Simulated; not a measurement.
CH$_{3}$Cl$_{3}$Si, triplet, at the geometry of the source list (a higher spin typed on purpose: for a closed-shell molecule this is an excited state); the program with HF/3-21G.

This input is right and runs as meant.

The program was given this input:
Input:
```yaml
crystal:
  periodic: [false, false, false]
  atoms:
    - {symbol: C, position_ang: [-1.04170000, -0.20300000, 0.03620000]}
    - {symbol: Si, position_ang: [0.82190000, 0.16020000, -0.02860000]}
    - {symbol: Cl, position_ang: [1.70540000, -1.00140000, -1.42920000]}
    - {symbol: Cl, position_ang: [1.13270000, 2.10330000, -0.49670000]}
    - {symbol: Cl, position_ang: [1.66510000, -0.22430000, 1.76940000]}
    - {symbol: H, position_ang: [-1.23160000, -1.24300000, 0.28650000]}
    - {symbol: H, position_ang: [-1.53670000, 0.41110000, 0.78330000]}
    - {symbol: H, position_ang: [-1.51520000, -0.00290000, -0.92090000]}
basis:
  gaussian:
    orbitals: 3-21G.json
hamiltonian:
  xc: hf
magnetization: {spin_polarized: true, initial_magnetization: 2}
```
The basis file holds 3-21G in the JSON format of the Basis Set Exchange.

It converges to -1698.52292 Eh.

Edit:
```diff
   atoms:
-    - {symbol: C, position_ang: [-1.04170000, -0.20300000, 0.03620000]}
+    - {symbol: C, position: [-1.04170000, -0.20300000, 0.03620000]}
```

Question: What happens when this is run?

Answer: position was typed without its unit. The program stops before any SCF cycle: `Error: invalid value for 'crystal.atoms': an atom of a molecule in open space has symbol and position_ang alone`.

Edit:
```diff
-    - {symbol: H, position_ang: [-1.53670000, 0.41110000, 0.78330000]}
+    - {symbol: H, position_ang: [-1.19020000, -0.01877000, 0.26033000]}
```

Question: What happens when this is run?

Answer: Two atoms were placed far too close. The run ends without an error, but with the wrong result: -1695.55770 Eh against -1698.52292 Eh for the correct input (2.97 Eh).

Edit:
```diff
 magnetization: {spin_polarized: true, initial_magnetization: 2}
+scf:
+  occupations: {method: fixed}
```

Question: Predict the outcome of the edited job.

Answer: A plane-wave key was typed in a Gaussian-basis run. The program stops before any SCF cycle: `Error: invalid value for 'basis.gaussian': such a run doesn't read scf.occupations; remove what it names`.

Edit:
```diff
 magnetization: {spin_polarized: true, initial_magnetization: 2}
+accuracy: tight
```

Question: Predict the outcome of the edited job.

Answer: accuracy has a value that isn't offered. The program stops before any SCF cycle: `Error: YAML parse error: error: line 18 column 1: unknown variant 'tight', expected one of low, medium, high`.
